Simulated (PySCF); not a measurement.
Delta-SCF ions had no search for a lower state. Excitations are Tamm–Dancoff values on a coarser integration grid. The basis has no diffuse functions, so Rydberg states are missing or too high.

Z-matrix (Å, degrees):
```
Al
N 1 1.7910
C 2 1.4473 1 123.59
H 3 1.1012 2 110.96 1 -0.86
H 3 1.1103 4 107.33 2 122.59
H 3 1.1105 4 107.44 5 114.29
C 2 1.4473 3 112.83 4 179.13
H 7 1.1012 2 110.96 3 179.16
H 7 1.1103 8 107.34 2 122.59
H 7 1.1105 8 107.43 9 114.29
N 1 1.7910 2 120.01 3 -28.55
C 11 1.4473 1 123.61 2 -28.65
H 12 1.1012 11 110.96 1 -0.88
H 12 1.1103 13 107.33 11 122.59
H 12 1.1106 13 107.43 14 114.29
C 11 1.4473 12 112.83 13 179.14
H 16 1.1012 11 110.95 12 179.18
H 16 1.1103 17 107.34 11 122.59
H 16 1.1105 17 107.43 18 114.29
N 1 1.7910 2 120.00 3 151.44
C 20 1.4473 1 123.59 2 -28.64
H 21 1.1012 20 110.95 1 -0.91
H 21 1.1103 22 107.33 20 122.59
H 21 1.1106 22 107.43 23 114.29
C 20 1.4473 21 112.83 22 179.13
H 25 1.1012 20 110.95 21 179.17
H 25 1.1103 26 107.34 20 122.60
H 25 1.1105 26 107.43 27 114.29
```
Charge 0, multiplicity 1.

### Question
Give the S1–T1 gap (TDA), vertical ionisation energy (Delta-SCF), LUMO, T1 excitation (TDA) and HOMO–LUMO gap at the level PySCF 2.14.0 with M06-2X/def2-TZVP // B3LYP-D3(BJ)/def2-SVP.

### Answer

```json
{
 "S1–T1 gap (TDA)": "0.28 eV",
 "vertical ionisation energy (Delta-SCF)": "7.92 eV",
 "LUMO": "0.81 eV",
 "T1 excitation (TDA)": "4.89 eV",
 "HOMO–LUMO gap": "8.04 eV"
}
```
